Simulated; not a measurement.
Reactions of C5H6, SMILES `C=CC1=CC1`.

Computed with an electronic-structure code on PBE0-D4/def2-TZVP structures; ΔE is electronic, products minus reactants. CCSD(T)/CBS adds triple-zeta CCSD(T) − MP2 to the extrapolated MP2 energy (def2 sets, frozen cores). This one scheme is used for every species. DFT in def2-TZVPP. B3LYP here is the variant with VWN-RPA as its local correlation; programs differ in this. Each species was taken in one conformer, which may not be the lowest.

| reaction | CCSD(T)/CBS(def2) (kcal/mol) |
| --- | --- |
| `C=CC1=CC1` + `C=C[SiH3]` → `C=CC(=C)[SiH3]` + `C1=CC1` | 2.9 |
| `C=CC1=CC1` + `CC(O)F` → `C=COC(C)F` + `C1=CC1` | ? |
| `C=CC1=CC1` + NH₃ → `NC1=CC1` + ethylene | 10.7 |
| `C=CC1=CC1` + silanol → `[SiH3]OC1=CC1` + ethylene | 17.8 |

**Question.** Fill in the missing values. (Estimate.)

**Answer.** Computed: `C=CC1=CC1` + `CC(O)F` → `C=COC(C)F` + `C1=CC1`: +14.7 kcal/mol.

Largest T1 diagnostic: 0.012, for `C=COC(C)F`.

Wall-clock times of runs on species here: PBE0-D4/def2-TZVP vibrational analysis (10 runs), 7.5 s to 3.9 min each. They ran on 2 to 4 threads of various AMD EPYC, Arm Neoverse and Intel Xeon processors (where recorded). Some shared hosts; development build.
